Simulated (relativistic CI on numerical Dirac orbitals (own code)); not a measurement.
## Line list: Electric-dipole lines, Pa⁴³⁺

Method of calculation: Dirac-Coulomb-Breit CI, orbitals from a KLI potential per configuration, a model potential for QED, unscaled Slater integrals (own radial code, finite nucleus).

Configurations in the expansion (outside the closed core [Ar] 3d10): 4s2.4p6.4d10.4f2, 4s2.4p6.4d9.4f3, 4s2.4p6.4d10.4f.5s, 4s2.4p5.4d10.4f3, 4s2.4p6.4d10.4f.5p, 4s2.4p6.4d10.5s2, 4s.4p6.4d10.4f3, 4s2.4p6.4d10.5s.5p, 4s2.4p6.4d10.4f.5d, 4s2.4p6.4d9.4f2.5s, 4s2.4p6.4d10.5p2, 4s2.4p6.4d10.5s.5d, 4s2.4p6.4d9.4f.5s2, 4s2.4p6.4d10.4f.5f, 4s2.4p6.4d9.4f2.5p, 4p6.4d10.4f4. Levels of other configurations are missing.

```tsv
λ vac (Å)	Lower	Upper	A (s⁻¹)	E lower (eV)	E upper (eV)
37.580	4s2.4p6.4d10.4f2 3H_4 [1]	4s2.4p6.4d9.4f3 3G°_3 [159]	2.07e+11	0.000	329.924
37.988	4s2.4p6.4d10.4f2 3H_4 [1]	4s2.4p6.4d9.4f3 3I°_5 [141]	4.78e+11	0.000	326.373
38.012	4s2.4p6.4d10.4f2 3H_5 [3]	4s2.4p6.4d9.4f3 3F°_4 [200]	2.03e+11	13.277	339.453
38.058	4s2.4p6.4d10.4f2 3H_4 [1]	4s2.4p6.4d9.4f3 3H°_5 [139]	2.04e+11	0.000	325.778
38.082	4s2.4p6.4d10.4f2 3F_2 [2]	4s2.4p6.4d9.4f3 3G°_3 [159]	3.00e+11	4.351	329.924
38.207	4s2.4p6.4d10.4f2 3H_5 [3]	4s2.4p6.4d9.4f3 3H°_6 [193]	1.01e+11	13.277	337.780
38.290	4s2.4p6.4d10.4f2 3H_5 [3]	4s2.4p6.4d9.4f3 3I°_5 [187]	1.11e+11	13.277	337.078
38.320	4s2.4p6.4d10.4f2 3F_3 [5]	4s2.4p6.4d9.4f3 3F°_4 [200]	1.91e+11	15.899	339.453
38.324	4s2.4p6.4d10.4f2 3F_3 [5]	4s2.4p6.4d9.4f3 3F°_3 [199]	2.89e+11	15.899	339.415
38.340	4s2.4p6.4d10.4f2 3F_2 [2]	4s2.4p6.4d9.4f3 3F°_2 [151]	2.42e+11	4.351	327.729
38.341	4s2.4p6.4d10.4f2 1G_4 [4]	4s2.4p6.4d9.4f3 3G°_5 [197]	4.38e+10	15.626	338.999
38.342	4s2.4p6.4d10.4f2 3H_5 [3]	4s2.4p6.4d9.4f3 3H°_6 [186]	8.60e+10	13.277	336.643
38.391	4s2.4p6.4d10.4f2 1G_4 [4]	4s2.4p6.4d9.4f3 3F°_4 [195]	4.17e+10	15.626	338.580
38.394	4s2.4p6.4d10.4f2 3F_2 [2]	4s2.4p6.4d9.4f3 3P°_2 [146]	6.96e+10	4.351	327.274
38.544	4s2.4p6.4d10.4f2 3H_5 [3]	4s2.4p6.4d9.4f3 3G°_5 [180]	3.72e+10	13.277	334.945
38.552	4s2.4p6.4d10.4f2 1G_4 [4]	4s2.4p6.4d9.4f3 3F°_4 [190]	1.64e+11	15.626	337.232
38.569	4s2.4p6.4d10.4f2 1G_4 [4]	4s2.4p6.4d9.4f3 3F°_3 [189]	1.83e+11	15.626	337.090
38.570	4s2.4p6.4d10.4f2 1G_4 [4]	4s2.4p6.4d9.4f3 3I°_5 [187]	2.49e+11	15.626	337.078
38.589	4s2.4p6.4d10.4f2 3H_5 [3]	4s2.4p6.4d9.4f3 3G°_4 [178]	4.94e+10	13.277	334.572
38.742	4s2.4p6.4d10.4f2 1G_4 [4]	4s2.4p6.4d9.4f3 3F°_3 [183]	7.50e+10	15.626	335.649
38.747	4s2.4p6.4d10.4f2 3H_4 [1]	4s2.4p6.4d9.4f3 3H°_5 [115]	2.35e+10	0.000	319.986
38.771	4s2.4p6.4d10.4f2 3H_5 [3]	4s2.4p6.4d9.4f3 3H°_6 [171]	2.18e+11	13.277	333.067
38.777	4s2.4p6.4d10.4f2 3H_4 [1]	4s2.4p6.4d9.4f3 3G°_3 [113]	1.34e+11	0.000	319.736
38.807	4s2.4p6.4d10.4f2 3H_4 [1]	4s2.4p6.4d9.4f3 3G°_4 [112]	1.03e+11	0.000	319.487
38.817	4s2.4p6.4d10.4f2 3H_5 [3]	4s2.4p6.4d9.4f3 3F°_4 [169]	9.70e+10	13.277	332.683
38.835	4s2.4p6.4d10.4f2 3H_5 [3]	4s2.4p6.4d9.4f3 3G°_5 [168]	8.26e+10	13.277	332.540
38.873	4s2.4p6.4d10.4f2 1G_4 [4]	4s2.4p6.4d9.4f3 3G°_4 [178]	1.02e+11	15.626	334.572
38.932	4s2.4p6.4d10.4f2 3H_4 [1]	4s2.4p6.4d9.4f3 3H°_4 [104]	2.27e+11	0.000	318.461
38.951	4s2.4p6.4d10.4f2 3F_3 [5]	4s2.4p6.4d9.4f3 5F°_2 [176]	2.36e+11	15.899	334.209
38.989	4s2.4p6.4d10.4f2 3H_6 [7]	4s2.4p6.4d9.4f3 3I°_7 [196]	9.64e+10	20.649	338.648
39.096	4s2.4p6.4d10.4f2 3H_6 [7]	4s2.4p6.4d9.4f3 3H°_6 [193]	2.69e+11	20.649	337.780
39.122	4s2.4p6.4d10.4f2 3H_4 [1]	4s2.4p6.4d9.4f3 3F°_3 [98]	3.65e+10	0.000	316.914
39.129	4s2.4p6.4d10.4f2 3F_2 [2]	4s2.4p6.4d9.4f3 3D°_1 [121]	2.50e+11	4.351	321.212
39.145	4s2.4p6.4d10.4f2 3H_6 [7]	4s2.4p6.4d9.4f3 3H°_6 [192]	3.37e+10	20.649	337.383
39.197	4s2.4p6.4d10.4f2 3F_3 [5]	4s2.4p6.4d9.4f3 3G°_3 [165]	5.48e+10	15.899	332.213
39.294	4s2.4p6.4d10.4f2 3H_5 [3]	4s2.4p6.4d9.4f3 3G°_5 [153]	4.51e+10	13.277	328.809
39.312	4s2.4p6.4d10.4f2 3F_2 [2]	4s2.4p6.4d9.4f3 3G°_3 [113]	6.71e+10	4.351	319.736
39.400	4s2.4p6.4d10.4f2 3H_5 [3]	4s2.4p6.4d9.4f3 3H°_6 [152]	1.10e+11	13.277	327.958
39.416	4s2.4p6.4d10.4f2 3H_4 [1]	4s2.4p6.4d9.4f3 3H°_4 [87]	4.26e+10	0.000	314.550
39.588	4s2.4p6.4d10.4f2 1G_4 [4]	4s2.4p6.4d9.4f3 3G°_5 [153]	6.31e+10	15.626	328.809
39.599	4s2.4p6.4d10.4f2 3H_5 [3]	4s2.4p6.4d9.4f3 3I°_5 [141]	6.98e+10	13.277	326.373
39.908	4s2.4p6.4d10.4f2 3F_3 [5]	4s2.4p6.4d9.4f3 3H°_4 [143]	4.57e+10	15.899	326.577
39.975	4s2.4p6.4d10.4f2 1G_4 [4]	4s2.4p6.4d9.4f3 3H°_5 [139]	4.84e+10	15.626	325.778
40.241	4s2.4p6.4d10.4f2 1I_6 [11]	4s2.4p6.4d9.4f3 3I°_7 [196]	1.42e+11	30.547	338.648
40.409	4s2.4p6.4d10.4f2 3H_6 [7]	4s2.4p6.4d9.4f3 3I°_7 [147]	5.55e+10	20.649	327.471
```

Terms are leading LS components. Brackets give the number of a level in order of energy, since labels repeat. The list gives strong lines, with weight on those to low levels, without lines whose two gauges differ by over a factor of 2.5, among the lowest 200 of 1766 levels, so that lines to higher ones, which can be the strongest, are missing. Levels whose partners in the same complex of configurations lie outside the list can be far off, and so can their lines. Rates are taken at the computed energies, electric ones in the length gauge.

At this charge energies of transitions that change n are usually good to better than 1 %, and those within a shell (Δn = 0) to a few per cent.

LS names give the leading component of a level, which can be under half, so a name can repeat, a term be missing and a line seem to break the LS rules.

Timing: the run behind this needed 1.8 s on one thread (processor not recorded).
